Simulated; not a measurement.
Calculated with an electronic-structure code (gas phase, PBE0-D4/def2-TZVP geometries, no zero-point term in ΔE). CBS: MP2 limit from def2 TZ/QZ plus the TZ coupled-cluster correction, frozen cores. Functionals use def2-TZVPP. For Ge outer-core shells are correlated without core-valence functions, which leaves a few kJ/mol of doubt a bond. Scalar relativity is left out up to krypton. Each species was taken in one conformer, which may not be the lowest.

Consider the formal exchange of groups at a B–Al bond: `[CH3][AlH][B](F)[GeH3]` + `C=C(C)Cl` → `F[B](Cl)[GeH3]` + `C=[C](C)[AlH][CH3]`.

CCSD(T)/CBS gives -45.7 kcal/mol.

**Question.** Another level gave -45.2 kcal/mol. Which?
A. CCSD/def2-TZVPP
B. HF/def2-TZVPP
C. ωB97X-V/def2-TZVPP
D. PBE/def2-TZVPP

**Answer.** C. ωB97X-V -45.2, PBE -42.9, HF/def2-TZVPP -47.7, CCSD/def2-TZVPP -46.3 kcal/mol.

Largest T1 diagnostic among the species: 0.013.

From PBE to PBE0 (25 % exact exchange), in def2-TZVPP and without D4, ΔE moves by −1.5 kcal/mol.

CCSD(T)/CBS has its own doubt, a few kJ/mol and more with outer-core shells, so smaller differences from it don't rank the levels.

Wall-clock times of runs on species here (7 to 14 atoms): PBE0-D4/def2-TZVPP single point (4 runs), 1.3 to 3.8 s each; CCSD(T)/def2-TZVPP single point (4 runs), 31 s to 5.4 min each. They ran on 2 to 4 threads of AMD EPYC 7B13 or Arm Neoverse V2 (where recorded). Some hosts were shared with other jobs. The program was a development build.
